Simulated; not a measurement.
A set of 12 reactions (germylene extrusion), with CCSD(T)/CBS values in kJ/mol:

```json
{"reaction": "`C[SiH](N)[GeH2][NH2]` → `[NH2][GeH]` + `C[SiH2]N`", "ΔE": "92.5"}
{"reaction": "`N[CH2][GeH]([OH])[F]` → `NCF` + `[OH][GeH]`", "ΔE": "207.4"}
{"reaction": "`C[O][Ge]([SH])([Cl])[Cl]` → Cl₂ + `C[O][Ge][SH]`", "ΔE": "368.9"}
{"reaction": "`B[CH]([SiH3])[GeH3]` → `BC[SiH3]` + `[GeH2]`", "ΔE": "175.9"}
{"reaction": "`C[SiH](N)[GeH2][NH2]` → `[GeH2]` + `C[SiH](N)N`", "ΔE": "113.6"}
{"reaction": "`C[O][GeH]([Cl])[O][SiH3]` → CH₃OH + `[SiH3][O][Ge][Cl]`", "ΔE": "83.6"}
{"reaction": "`F[CH2][GeH3]` → `CF` + `[GeH2]`", "ΔE": "138.6"}
{"reaction": "`[SH][GeH]([Cl])[Cl]` → `[Cl][Ge][Cl]` + H₂S", "ΔE": "90.0"}
{"reaction": "`[Cl][Ge]([Cl])([Cl])[I]` → `[Cl][Ge][Cl]` + `ClI`", "ΔE": "257.4"}
{"reaction": "`C[O][GeH]([CH3])[SiH3]` → `CO[SiH3]` + `[CH3][GeH]`", "ΔE": "122.0"}
{"reaction": "`[OH][Ge]([OH])([SiH3])[Cl]` → `[OH][Ge][OH]` + `[SiH3]Cl`", "ΔE": "51.2"}
{"reaction": "`[OH][GeH2][O][SiH](O)O` → `[OH][GeH]` + `O[SiH](O)O`", "ΔE": "165.9"}
```

Program: an electronic-structure code. Geometries: PBE0-D4/def2-TZVP. ΔE: electronic, gas phase. CCSD(T)/CBS adds triple-zeta CCSD(T) − MP2 to the extrapolated MP2 energy (def2 sets, frozen cores). This one scheme is used for every species. Functionals use def2-TZVPP. Elements past krypton have def2 core potentials. For Ge, I outer-core shells are correlated without core-valence functions, which leaves a few kJ/mol of doubt a bond. Scalar relativity is left out up to krypton. Each species was taken in one conformer, which may not be the lowest.

Task: Give the mean, mean absolute and largest difference (level minus CCSD(T)/CBS, kJ/mol) for: PBE-D4, PBE0-D4, ωB97M-V, PBE0, HF/def2-TZVPP, MP2/def2-TZVPP, SCS-MP2/def2-TZVPP, CCSD/def2-TZVPP, CCSD(T)/def2-TZVPP, HF/def2-QZVPP, MP2/def2-QZVPP, HF/CBS(def2), MP2/CBS(def2), CCSD/CBS(def2). (Estimate.)

Result: the program gave:
```csv
level,mean,mean absolute,largest
PBE-D4,-9.3,13.2,-30.2
PBE0-D4,6.8,7.9,16.0
ωB97M-V,-8.3,8.3,-14.6
PBE0,-2.6,5.9,-13.4
HF/def2-TZVPP,-15.6,20.8,-45.0
MP2/def2-TZVPP,25.2,25.2,51.7
SCS-MP2/def2-TZVPP,10.7,10.7,28.8
CCSD/def2-TZVPP,7.1,8.4,20.4
CCSD(T)/def2-TZVPP,10.5,10.5,21.5
HF/def2-QZVPP,-17.9,21.7,-46.9
MP2/def2-QZVPP,18.4,18.4,37.0
HF/CBS(def2),-18.2,21.9,-47.4
MP2/CBS(def2),14.7,14.7,30.2
CCSD/CBS(def2),-3.4,3.7,-7.8
```

The largest T1 diagnostic in the set is 0.016, for `[OH][GeH]` (customary mark 0.02).

CCSD(T)/CBS is a level of theory with its own doubt, and the functionals carry their triple-zeta basis error, so these figures describe this set and don't rank the functionals.

Wall times of runs on species here (2 to 15 atoms): PBE-D4/def2-TZVPP single point (31 runs), 0.2 to 9 s each on 2 to 4 threads, plus one NVIDIA H100 GPU for 3 of the runs; wB97M-V/def2-TZVPP single point (31 runs), 0.7 to 42 s each on 2 to 4 threads, plus one NVIDIA H100 GPU for 3 of the runs; CCSD(T)/def2-TZVPP single point (31 runs), 0.3 s to 5.5 min each on 2 to 4 threads, plus one NVIDIA H100 GPU for 6 of the runs; PBE0-D4/def2-TZVP vibrational analysis (25 runs), 2.9 s to 4.6 min each on 2 to 4 threads, plus one NVIDIA H100 GPU for 2 of the runs. They ran on various AMD EPYC and Arm Neoverse processors (where recorded). Some hosts and some GPUs were shared with other jobs. The program was a development build.
